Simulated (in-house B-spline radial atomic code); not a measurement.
## BP86 excitations of Th⁴⁺

Method: BP86. Computed with a B-spline radial code for spherical atoms: linear response of the closed shell [Xe] 4f14 5d10 6s2 6p6 with the functional's adiabatic kernel; scalar-relativistic (spin-free one-electron X2C), finite nucleus, no spin-orbit coupling, no double excitations, S, P, D and F terms only; shells from n = 4 respond. Only terms of natural parity with L up to 3 were computed.

Spin-orbit coupling is strong here, so these LS terms don't match observed levels.

Command:
```bash
python run_td.py task.json out
```
Settings (radii: box in bohr, nucleus in fm):
```
Z                        90
electrons                86
configuration            [Xe] 4f14 5d10 6s2 6p6
hamiltonian              x2c
method                   b88,p86
box_radius               19.1
rms_radius               5.7848
intervals                70
```

Time taken, with all properties: 2.4 s on 1 thread of Intel(R) Xeon(R) 6975P-C (Granite Rapids) (shared host).

The lowest states, in the order of their Tamm-Dancoff energies; the method's threshold (minus the highest occupied level) is 55.29 eV. Labels give the largest channel, * marks a mixed state, and oscillator strengths are full-response dipole values. Semilocal kernels can invert the small singlet-triplet splittings of Rydberg terms. Energies in eV:

```tsv
state	full response	Tamm-Dancoff	oscillator strength
6p → 5f 3D	18.074	18.133	-
6p → 5f 1D	21.249	21.467	-
6p → 6d 3P	22.421	22.480	-
6p → 6d 3F	22.687	22.753	-
6p → 6d 1F	24.037	24.062	-
6p → 7s 3P	26.110	26.119	-
6p → 7s 1P	26.359	26.413	0.0529
6p → 6d 1P	28.141	28.839	6.66
6p → 7p 3S	32.42	32.43	-
6p → 7p 3D	32.72	32.73	-
6p → 7p 1D	32.87	32.88	-
6p → 7p 1S	?	?	-
6p → 7d 3F	39.86	39.87	-
6p → 7d 3P	39.90	39.90	-
6p → 8s 3P	40.02	40.02	-
6p → 7d 1F	40.06	40.06	-
6p → 8s 1P	40.12	40.12	0.11
6p → 6f 3D	40.25	40.26	-
6p → 6f 1D	40.36	40.36	-
6p → 7d 1P	?	?	?
6s → 5f 3F	41.30	41.33	-
6p → 8p 3S	42.58	42.58	-
```

Problem. Where does 6p → 7p 1S lie?

Solution. At 34.21 eV in full response, 34.33 eV in Tamm-Dancoff.

Problem. Where does 6p → 7d 1P lie?

Solution. At 40.73 eV in full response, 40.88 eV in Tamm-Dancoff, oscillator strength 0.515.

Problem. How large is the singlet-triplet splitting of 6p → 5f (D terms) in Tamm-Dancoff?

Solution. 3.33 eV, from the unrounded values.

Problem. What polarisabilities and dispersion coefficient does the method give?

Solution. Dipole 7.642 bohr³, quadrupole 28.54 bohr⁵, C6 54.61 hartree·bohr⁶ for two such species.
